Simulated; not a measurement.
The numbers below are computed, except where a source is named.
All-electron atom: Si4+ in [Ne]. Level of theory: scalar-relativistic Kohn-Sham, revPBE, spin-polarised, spherical densities, finite nucleus; Fermi nuclear charge, rms radius 3.1224 fm (a radial shooting solver on a logarithmic mesh with Libxc functionals).

Local quantities along the radius. ELF = 1/(1 + alpha^2) is the electron localisation function; alpha = (tau - tau_W)/tau_unif compares the Pauli kinetic energy density with that of the uniform gas (summed over spins); s = |grad rho|/(2 (3 pi^2)^(1/3) rho^(4/3)) is the reduced gradient; 4 pi r^2 rho is in e/bohr. tau is taken from the large components.

r (bohr),ELF,alpha,s,4 pi r^2 rho
0.003585,1.000,0.008755,0.4239,0.2663
0.004521,1.000,0.008975,0.4195,0.4116
0.005701,1.000,0.009309,0.4176,0.6318
0.007247,1.000,0.009809,0.4183,0.9752
0.00914,1.000,0.01049,0.4216,1.467
0.01153,1.000,0.01145,0.4276,2.177
0.01454,1.000,0.01282,0.4369,3.176
0.01833,1.000,0.01481,0.4500,4.531
0.02312,1.000,0.01779,0.4680,6.290
0.02939,0.999,0.02265,0.4933,8.515
0.03706,0.999,0.03049,0.5263,10.92
0.04674,0.998,0.04438,0.5707,13.27
0.05895,0.995,0.07114,0.6301,15.08
0.07434,0.984,0.1279,0.7081,15.81
0.09375,0.936,0.2604,0.8035,15.11
0.1192,0.734,0.6021,0.8944,13.10
0.1503,0.372,1.299,0.8824,10.86
0.1895,0.211,1.937,0.6529,9.675
0.239,0.300,1.528,0.3703,10.38
0.3015,0.586,0.8401,0.2996,12.44
0.3802,0.793,0.5101,0.3821,14.06
0.4833,0.864,0.3965,0.5360,13.40
0.6095,0.866,0.3932,0.7533,10.24
0.7686,0.810,0.4847,1.104,6.034
0.9694,0.638,0.7539,1.742,2.621
1.222,0.302,1.521,3.039,0.7948
1.554,0.051,4.311,6.274,0.1463
1.96,0.003,17.18,15.31,0.01618
2.472,0.000,108.0,47.08,0.0008857

On this mesh the ELF has minima near r = 0.19 bohr, which separate the shells, and maxima near 0.54 (0.87).

Timing: the run behind this needed 0.07 s of wall time on one thread of Arm Neoverse V2. The host was shared, so the time is rough.
